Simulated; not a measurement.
Consider the redistribution: `[NH2][W](=[O])(=[O])[Cl]` + `CC#C[O][GeH3]` → `[CH3][W](=[O])(=[O])[Cl]` + `NC#C[O][GeH3]`.

Computed with an electronic-structure code on PBE0-D4/def2-TZVP structures; ΔE is electronic, products minus reactants. CCSD(T)/CBS adds triple-zeta CCSD(T) − MP2 to the extrapolated MP2 energy (def2 sets, frozen cores). DFT in def2-TZVPP. B3LYP here is the variant with VWN-RPA as its local correlation; programs differ in this. Elements past krypton have def2 core potentials. For Ge, W outer-core shells are correlated without core-valence functions, which leaves a few kJ/mol of doubt a bond. Scalar relativity is left out up to krypton. One conformer a species, not always the lowest.

`[NH2][W](=[O])(=[O])[Cl]`:

Z-matrix (Å, degrees):
```
W
O 1 1.702
O 1 1.702 2 110.3
N 1 1.928 2 107.9 3 117.6
Cl 1 2.277 2 109.7 3 -121.1
H 4 1.010 1 123.4 2 -141.6
H 4 1.010 1 123.4 2 22.4
```

`CC#C[O][GeH3]`:

Cartesian coordinates in Å:
```
C -1.206 2.098 0.709
C -0.509 1.061 -0.032
C 0.065 0.214 -0.664
O 0.683 -0.687 -1.360
Ge 1.198 -2.196 -0.489
H -2.131 2.392 0.206
H -1.473 1.755 1.713
H -0.589 2.994 0.820
H -0.071 -2.854 0.063
H 1.874 -3.012 -1.591
H 2.159 -1.767 0.626
```

`[CH3][W](=[O])(=[O])[Cl]`:

Cartesian coordinates in Å:
```
C -0.846 -0.621 -0.397
W 0.783 0.513 0.285
O 2.020 -0.618 0.546
O 1.216 1.487 -1.036
Cl 0.240 1.700 2.140
H -1.153 -1.317 0.390
H -0.586 -1.194 -1.289
H -1.675 0.051 -0.639
```

`NC#C[O][GeH3]`:

Cartesian coordinates in Å:
```
N 2.194 1.559 -0.626
C 1.351 0.539 -0.332
C 0.672 -0.419 -0.076
O -0.049 -1.467 0.198
Ge -1.814 -1.160 0.501
H 2.318 2.228 0.118
H 2.003 2.020 -1.504
H -1.910 -0.212 1.702
H -2.391 -0.532 -0.773
H -2.374 -2.556 0.791
```

| level | ΔE (kcal/mol) | difference from CCSD(T)/CBS |
| --- | --- | --- |
| PBE-D4 | 30.0 | -2.2 |
| r2SCAN-D4 | 31.7 | -0.5 |
| PBE0-D4 | 30.5 | -1.7 |
| B3LYP-D4 | 31.7 | -0.5 |
| ωB97X-V | 31.6 | -0.6 |
| ωB97M-V | 31.5 | -0.7 |
| B2PLYP | 32.3 | 0.1 |
| PBE | 29.9 | -2.3 |
| r2SCAN | 31.7 | -0.5 |
| PBE0 | 30.4 | -1.8 |
| B3LYP | 31.5 | -0.7 |
| HF/def2-TZVPP | 33.1 | 0.9 |
| MP2/def2-TZVPP | 32.9 | 0.7 |
| SCS-MP2/def2-TZVPP | 33.0 | 0.8 |
| CCSD/def2-TZVPP | 32.0 | -0.2 |
| CCSD(T)/def2-TZVPP | 32.1 | -0.1 |
| HF/def2-QZVPP | 32.9 | 0.7 |
| MP2/def2-QZVPP | 32.9 | 0.7 |
| SCS-MP2/def2-QZVPP | 33.0 | 0.8 |
| HF/CBS(def2) | 32.9 | 0.7 |
| MP2/CBS(def2) | 33.0 | 0.8 |
| CCSD/CBS(def2) | 32.1 | -0.1 |
| CCSD(T)/CBS | 32.2 | 0 |

Largest T1 diagnostic among the species: 0.023, so the coupled-cluster value is less sure than usual.

CCSD(T)/CBS has its own doubt, a few kJ/mol and more with outer-core shells, so smaller differences from it don't rank the levels.

Wall times of runs on species here (7 to 11 atoms): PBE-D4/def2-TZVPP single point (4 runs), 1.4 to 4.3 s each; B3LYP-D4/def2-TZVPP single point (4 runs), 2.5 to 8 s each; wB97X-V/def2-TZVPP single point (4 runs), 3.9 to 15 s each; wB97M-V/def2-TZVPP single point (4 runs), 5.5 to 21 s each; PBE0-D4/def2-TZVP relaxation (4 runs), 13 to 75 s each; CCSD(T)/def2-TZVPP single point (4 runs), 49 s to 6.7 min each. They ran on 4 threads of various Arm Neoverse and Intel Xeon processors. The hosts were shared, so the times are rough. The program was a development build.
